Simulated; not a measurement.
Results of a calculation; reference values are marked as such.
All-electron atom: Ds VI in [Rn] 5f14 6d4 7s1 (not the ground configuration). Code: a radial shooting solver on a logarithmic mesh with Libxc functionals. Model: scalar-relativistic Kohn-Sham, PBEsol, spin-polarised, spherical densities, finite nucleus; open shells are filled with parallel spins first (spin-orbit coupling, left out, can overturn this in heavy ions); Fermi nuclear charge, rms radius 6.05 fm (estimated from 0.836 A^(1/3) + 0.57 fm).

Radial electron density D(r) = 4 pi r^2 rho(r):

| r (bohr) | D(r) (e/bohr) | spin D(r) |
|---|---|---|
| 0.0008375 | 50.83 | 0.00322 |
| 0.001135 | 68.87 | 0.00424 |
| 0.001538 | 90.85 | 0.00536 |
| 0.002085 | 115.7 | 0.00639 |
| 0.002826 | 140.8 | 0.00698 |
| 0.003829 | 161.5 | 0.00664 |
| 0.005149 | 171.6 | 0.00497 |
| 0.006978 | 167.9 | 0.00190 |
| 0.009457 | 153.6 | -0.00117 |
| 0.01282 | 144.5 | -0.000938 |
| 0.01737 | 161.5 | 0.00688 |
| 0.02354 | 203.5 | 0.0253 |
| 0.0319 | 229.3 | 0.0589 |
| 0.04324 | 204.6 | 0.123 |
| 0.0586 | 181.4 | 0.213 |
| 0.07942 | 215.8 | 0.201 |
| 0.1076 | 215.5 | 0.0127 |
| 0.1459 | 157.9 | 0.0726 |
| 0.1977 | 170.9 | 0.391 |
| 0.2679 | 149.7 | 0.118 |
| 0.3631 | 77.75 | 0.262 |
| 0.4921 | 71.87 | 0.788 |
| 0.6616 | 57.47 | 0.170 |
| 0.8967 | 31.78 | 0.785 |
| 1.215 | 16.73 | 3.16 |
| 1.647 | 7.056 | 3.71 |
| 2.232 | 2.126 | 1.79 |
| 3.025 | 0.3318 | 0.322 |
| 4.1 | 0.01701 | 0.0170 |
| 5.556 | 0.0001683 | 0.000168 |

D(r) has 5 maxima, at r = 0.00553, 0.0319, 0.0932, 0.219, 0.504 bohr, and minima at 0.0126, 0.0568, 0.159, 0.423 bohr, inside which lie 1.77, 10.51, 30.35, 63.00 electrons.

Run time: the calculation behind this took 0.41 s of wall time on one thread (processor not recorded).
